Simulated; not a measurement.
Reactions of `O[SiH](Cl)CCl`.

Calculated with an electronic-structure code (gas phase, PBE0-D4/def2-TZVP geometries, no zero-point term in ΔE). CCSD(T)/CBS adds triple-zeta CCSD(T) − MP2 to the extrapolated MP2 energy (def2 sets, frozen cores). This one scheme is used for every species, atoms too. Functionals use def2-TZVPP. Open shells (•) are unrestricted, without spin–orbit coupling. Spin–orbit coupling would lower the free atoms: a little for Cl. One conformer a species, not always the lowest.

```json
{"reaction": "`O[SiH](Cl)CCl` + `OB(S)S` → `O[SiH](S)CCl` + `OB(S)Cl`", "B2PLYP (kJ/mol)": "17", "CCSD(T)/CBS(def2) (kJ/mol)": "17"}
{"reaction": "`O[SiH](Cl)CCl` + `C1=CN1` → `O[SiH](Cl)C1=CN1` + `CCl`", "B2PLYP (kJ/mol)": "-43", "CCSD(T)/CBS(def2) (kJ/mol)": "-37"}
{"reaction": "`O[SiH](Cl)CCl` + H₂ → `C[SiH](O)Cl` + HCl", "B2PLYP (kJ/mol)": "-101", "CCSD(T)/CBS(def2) (kJ/mol)": "-96"}
{"reaction": "`O[SiH](Cl)CCl` → `[CH2][SiH](O)Cl`• + Cl•", "B2PLYP (kJ/mol)": "331", "CCSD(T)/CBS(def2) (kJ/mol)": "351"}
```

Largest T1 diagnostic: 0.013, for `OB(S)S`.

Wall times of runs on species here: PBE0-D4/def2-TZVP vibrational analysis (8 runs), 0.15 s to 3 min each. They ran on 2 to 4 threads of Arm Neoverse V2 or Intel Xeon Platinum 8581C (where recorded). Some shared hosts; development build.
